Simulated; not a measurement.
Species: Ru IV. Configuration: [Kr] 4d5. All-electron calculation, non-relativistic Kohn-Sham, exchange-only B88, spin-polarised, spherical densities, point nucleus; open shells are filled with parallel spins first (spin-orbit coupling, left out, can overturn this in heavy ions); relativity is left out, which matters for an element this heavy. Program: a radial shooting solver on a logarithmic mesh with Libxc functionals.

X-ray form factor f0, the Fourier transform of the density (f0(0) = 41):

sin(theta)/lambda (1/angstrom)  f0 (electrons)
0.05                                    40.520
0.1                                     39.164
0.15                                    37.155
0.2                                     34.774
0.25                                    32.285
0.3                                     29.885
0.4                                     25.753
0.5                                     22.633
0.6                                     20.291
0.8                                     16.775
1                                       13.813
1.25                                    10.664
1.5                                      8.367
2                                        5.980

The calculation behind this took 0.31 s of wall time on one thread (processor not recorded).
